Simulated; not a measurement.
Ra XXII, configuration [Kr] 4d10 4f14 5s2 5p5.

Method: scalar-relativistic Kohn-Sham, SCAN, spin-polarised, spherical densities, finite nucleus; open shells are filled with parallel spins first (spin-orbit coupling, left out, can overturn this in heavy ions); meta-GGA in the generalised Kohn-Sham scheme; Fermi nuclear charge, rms radius 5.7211 fm; computed with a radial shooting solver on a logarithmic mesh with Libxc functionals.

Energy parts (eV):
part                       energy
total                  -674979.78
kinetic                 780212.16
electron-nucleus      -1664845.07
Hartree                 221065.73
exchange-correlation    -11412.60

Orbitals (lengths in bohr, moments of r in powers of bohr; r(max) is where P^2 peaks):
orbital  occ.  eigenvalue (eV)    r(max)
1s up       1        -104727.4  0.008783
1s down     1        -104727.1  0.008783
2s up       1        -19678.74   0.05161
2s down     1        -19678.56   0.05161
2p up       3        -16660.97   0.04363
2p down     3        -16660.71   0.04363
3s up       1        -5252.377    0.1456
3s down     1        -5252.168    0.1457
3p up       3        -4400.235    0.1473
3p down     3        -4399.992    0.1473
3d up       5        -3607.916    0.1204
3d down     5        -3607.642    0.1204
4s up       1        -1644.729    0.3253
4s down     1        -1644.438    0.3254
4p up       3        -1363.346    0.3450
4p down     3        -1363.121    0.3451
4d up       5        -1061.577    0.3485
4d down     5        -1061.274    0.3486
4f up       7        -736.9476    0.3054
4f down     7        -736.5446    0.3055
5s up       1        -677.2880    0.6703
5s down     1        -674.1745    0.6676
5p up       3        -583.2969    0.7315
5p down     2        -580.2081    0.7298

The highest occupied level is 5p down at -580.21 eV. Summed over all electrons, <r^2> = 9.929 bohr^2, which gives a Langevin (diamagnetic) susceptibility term of -7.86 x 10^-6 cm^3/mol. The spin density at the nucleus is -28.61 e/bohr^3 (1s -4.00, 2s 1.74, 3s 8.31, 4s 17.20, 5s -51.86). The density falls to 0.001 e/bohr^3 at r = 1.67 bohr.

Time and hardware: the calculation behind this needed 0.22 s of wall time on one thread (processor not recorded).
